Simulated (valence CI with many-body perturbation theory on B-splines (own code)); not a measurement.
## Ds95+: input, log and results

Calculated by configuration interaction combined with many-body perturbation theory (CI+MBPT): five valence electrons over a frozen Dirac-Fock core [Ne], radial functions for each j: 11 s, 11 p, 10 d, 8 f, 5 g, 2 h, with the one-electron correlation potential Σ1 (screened to all orders), the two-electron term Σ2, the three-electron term Σ3, Breit, model QED; selected single and double excitations, second order for the rest, scaled by the run's own slope (own B-spline code, finite nucleus).

Command, and the settings that its task file holds:

```sh
python run_cv.py task.json out
```

```
atom Ds  Z=110  mass_number=282  rms_radius_fm=6.0522
core [Ne]
valence 3s2 3p3
avg = 1
basis = M
breit = 1
cap = 32000
capref = 2000
cscale = 1
de = 0.0
dress = 0
eps = 2e-08
extrap = 1
h = 0.27
hh = 1
l2 = 3
lcore = 6
maxit = 60
n2 = 5
natural = 1
nlev = 150
nno = [5, 5, 5, 4, 2, 1]
nroot = 36
nsp = [6, 6, 5, 4, 3, 1]
pt2 = 1
qed = 1
rpa = 1
s1 = 1
s2 = 1
s3 = 1
screen = 1
tol = 2e-05
whole = 1
```

It took 2.6 min on 1 thread of Arm Neoverse V2 (shared host).

Log. The first blocks belong to the next ion, which gives the ionisation energy. Fields: 2J, parity (1 odd), roots, reference size, generating configurations, candidates as configurations/state functions, variational space P, stored matrix elements, Davidson steps; e2 is the range of second-order energies in hartree. The first line gives the box (bohr), its intervals, the orbitals and the steps of their self-consistent field. Window is the range of levels sought, series limit the energy at which the first omitted orbital would enter, core excitation an estimate of the first excitation out of the core, left out the lowest levels not solved, and shifts from estimates the range by which levels moved from their first estimate, all in cm⁻¹.

```
rmax 2.0 intervals 55 orbitals 83 references ['3s2 3p3', '3s2 3p2 3d', '3s 3p4', '3s2 3p 3d2', '3s 3p3 3d'] scf 3 t 0.9
2J=0 par=0 roots 2 ref 27 generators 6 cand 14041/21830 P 2321/3199 nnz 1.4e+06 it 5
2J=0 par=0 roots 2 ref 27 generators 7 cand 14555/24880 P 3973/5862 nnz 3.4e+06 it 5
   second order: generators 8 cand 12903/22217 e2 -0.00004 -0.00001
reference levels 1214, estimated 502, window 53330691 1/cm; series limit 103938686, core excitation 143289665
2J=3 par=1 roots 32 ref 138 generators 19 cand 51673/477628 P 1614/6837 nnz 5.1e+06 it 7
2J=3 par=1 roots 32 ref 138 generators 28 cand 54327/516337 P 5890/31997 nnz 5.9e+07 it 8
   second order: generators 43 cand 95617/987855 e2 -0.01697 -0.00529
2J=3 par=0 roots 26 ref 152 generators 18 cand 47367/458748 P 1498/6480 nnz 4.8e+06 it 7
2J=3 par=0 roots 26 ref 152 generators 25 cand 50103/497492 P 5849/31984 nnz 6e+07 it 8
   second order: generators 39 cand 68334/814018 e2 -0.02024 -0.00516
2J=5 par=0 roots 23 ref 157 generators 16 cand 46930/569911 P 1378/6392 nnz 5e+06 it 8
2J=5 par=0 roots 23 ref 157 generators 21 cand 49666/620245 P 5379/31989 nnz 6.4e+07 it 9
   second order: generators 34 cand 59347/739079 e2 -0.01945 -0.00750
2J=5 par=1 roots 28 ref 139 generators 17 cand 48389/608246 P 1354/6552 nnz 5.5e+06 it 7
2J=5 par=1 roots 28 ref 139 generators 24 cand 51087/623910 P 5015/32000 nnz 6.6e+07 it 9
   second order: generators 35 cand 68816/1042648 e2 -0.02076 -0.00948
2J=1 par=1 roots 20 ref 84 generators 16 cand 45813/260147 P 2188/6400 nnz 3.7e+06 it 6
2J=1 par=1 roots 20 ref 84 generators 25 cand 49010/280903 P 8322/31999 nnz 5.1e+07 it 8
   second order: generators 39 cand 78493/494126 e2 -0.00877 -0.00375
2J=1 par=0 roots 18 ref 96 generators 17 cand 47509/276726 P 2212/6394 nnz 3.6e+06 it 6
2J=1 par=0 roots 18 ref 96 generators 24 cand 47525/275157 P 8587/31986 nnz 5e+07 it 10
   second order: generators 40 cand 70411/398902 e2 -0.01135 -0.00332
2J=7 par=0 roots 15 ref 116 generators 13 cand 46585/626206 P 1415/6389 nnz 4.8e+06 it 5
2J=7 par=0 roots 15 ref 116 generators 17 cand 45774/622799 P 5192/32000 nnz 6.5e+07 it 6
   second order: generators 27 cand 51040/701132 e2 -0.01683 -0.00828
2J=7 par=1 roots 20 ref 108 generators 14 cand 46421/625887 P 1357/6398 nnz 5.1e+06 it 7
2J=7 par=1 roots 20 ref 108 generators 19 cand 48818/641172 P 5097/32000 nnz 6.8e+07 it 9
   second order: generators 32 cand 64794/901438 e2 -0.01627 -0.00803
2J=9 par=0 roots 7 ref 74 generators 9 cand 41140/506135 P 1730/6388 nnz 4.2e+06 it 5
...
2J=11 par=1 roots 3 ref 30 generators 7 cand 34720/415730 P 5120/31988 nnz 9e+07 it 5
   second order: generators 14 cand 43622/523277 e2 -0.00367 -0.00230
2J=11 par=0 roots 2 ref 33 generators 3 cand 23577/341282 P 1233/6383 nnz 4.8e+06 it 5
2J=11 par=0 roots 2 ref 33 generators 4 cand 27267/378421 P 3594/31993 nnz 9e+07 it 6
   second order: generators 6 cand 31378/399396 e2 -0.00356 -0.00261
2J=13 par=0 roots 1 ref 13 generators 2 cand 17289/217941 P 1998/6400 nnz 4.5e+06 it 4
2J=13 par=0 roots 1 ref 13 generators 3 cand 20067/242811 P 4751/31981 nnz 9.4e+07 it 5
   second order: generators 4 cand 21044/246139 e2 -0.00120 -0.00120
left out: unestimated 70271750, estimated 56114245, shifts from estimates -106 to 197
operators 0.8
```

The Davidson iterations converged.

No measured spectrum was set against this ion. As an estimate, large intervals hold to a few tenths of a per cent, small ones and those within an open d or f shell to about a per cent. Among the levels kept, up to 3900 cm⁻¹ of a level comes from second order outside the variational space, and about a tenth of that is noise between levels of different J, which matters for small intervals.

* Valence energy: -3344.145 hartree
* Ionisation energy: 15463 eV (NIST: 15500 ± 400 eV (theoretical))
* Reference configurations for the orbitals: 3s2 3p3, 3s2 3p2 3d, 3s 3p4, 3s2 3p 3d2, 3s 3p3 3d
* Radial orbitals: 83
* Box radius: 1.963 bohr
* Largest variational space: 32000
* Lowest levels: (3s^2 3p1/2^2 3p3/2) J=3/2 0.00, (3s^2 3p1/2^2 3d3/2) J=3/2 3118.0, (3s^2 3p1/2^2 3d5/2) J=5/2 7350.2, (3s^2 3p1/2 3p3/2^2) J=3/2 21511, (3s^2 3p1/2 3p3/2^2) J=5/2 21639, (3s^2 3p1/2 3p3/2^2) J=1/2 21859, (3s 3p1/2^2 3p3/2^2) J=5/2 24205, (3s^2 3p1/2 3p3/2 3d3/2) J=3/2 [a] 24461, (3s^2 3p1/2 3p3/2 3d3/2) J=5/2 [a] 24553, (3s^2 3p1/2 3p3/2 3d3/2) J=1/2 [a] 24570, (3s^2 3p1/2 3p3/2 3d3/2) J=1/2 [b] 24641, (3s^2 3p1/2 3p3/2 3d3/2) J=3/2 [b] 24655, (3s^2 3p1/2 3p3/2 3d3/2) J=7/2 24694, (3s^2 3p1/2 3p3/2 3d3/2) J=5/2 [b] 25174 × 10³ cm⁻¹

Levels are named by their leading jj configuration (3d3/2^4 stands for four electrons in 3d with j = 3/2), which in mixed levels can hold well under half, so a name can repeat and another be missing. Letters in brackets count levels of one name in rising energy.
